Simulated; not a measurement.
`F[SiH2][Si](F)(Cl)Cl` + `CC(=O)O` → `CC(=O)O[Si](F)(Cl)Cl` + `F[SiH3]` at 500 K and 1 bar (cleavage of the Si–Si bond).

Gas-phase electronic energies from the program, PBE0-D4/def2-TZVP geometries. CBS: MP2 limit from def2 TZ/QZ plus the TZ coupled-cluster correction, frozen cores. This one scheme is used for every species. One conformer a species, not always the lowest.

```json
{"species": "`F[SiH2][Si](F)(Cl)Cl`", "CCSD(T)/CBS energy (Eh)": "-1698.73366", "H − E (kJ/mol)": "123.6", "S (J/(mol·K))": "466.2"}
{"species": "`CC(=O)O`", "CCSD(T)/CBS energy (Eh)": "-228.87529", "H − E (kJ/mol)": "193.9", "S (J/(mol·K))": "329.7"}
{"species": "`CC(=O)O[Si](F)(Cl)Cl`", "CCSD(T)/CBS energy (Eh)": "-1536.92493", "H − E (kJ/mol)": "215.0", "S (J/(mol·K))": "498.9"}
{"species": "`F[SiH3]`", "CCSD(T)/CBS energy (Eh)": "-390.72345", "H − E (kJ/mol)": "94.1", "S (J/(mol·K))": "267.5"}
```

H − E and S are ideal-gas, rigid-rotor, harmonic terms from PBE0-D4/def2-TZVP, for one conformer and one mirror image of each species. 1 Eh = 2625.50 kJ/mol, R = 8.31446 J/(mol·K).

By hand: ΔE, ΔH, ΔS and ΔG.

ΔE = (-1536.92493) + (-390.72345) − (-1698.73366) − (-228.87529) = -0.03943 Eh = -103.5 kJ/mol. Δ(H − E) = 215.0 + 94.1 − 123.6 − 193.9 = -8.4, so ΔH = -111.9 kJ/mol. ΔS = 498.9 + 267.5 − 466.2 − 329.7 = -29.5 J/(mol·K). ΔG = -111.9 − 500 × (-29.5)/1000 = -97.2 kJ/mol.

By hand: the equilibrium constant, and the temperature at which ΔG would vanish if ΔH and ΔS stayed fixed.

log₁₀ K = −ΔG/(RT ln 10) = 10.2. ΔG = 0 at ΔH/ΔS = 3793 K, far beyond where these terms or the molecules hold.

ΔH outweighs TΔS. A doubt of 5 kJ/mol in ΔE shifts log₁₀ K by 0.5 here. Other conformers and mirror images would add mixing entropy, several J/(mol·K) or more a flexible species. Modes under 60 cm⁻¹, often nearly free rotors, make the harmonic entropy too high. These are equilibria of isolated gas molecules and say nothing of rates. Largest T1 diagnostic: 0.015 (customary marks: 0.02 for closed shells, 0.045 for open ones).

Wall-clock times of runs on species here (5 to 11 atoms): PBE0-D4/def2-TZVP relaxation (4 runs), 2.8 to 25 s each on 2 to 4 threads, plus one NVIDIA H100 GPU for one of the runs; PBE0-D4/def2-TZVP vibrational analysis (4 runs), 7.5 s to 2.8 min each on 2 to 4 threads, plus one NVIDIA H100 GPU for one of the runs. The processor was AMD EPYC 7B13 (where recorded). Some hosts and some GPUs were shared, so the times are rough. The program was a development build.
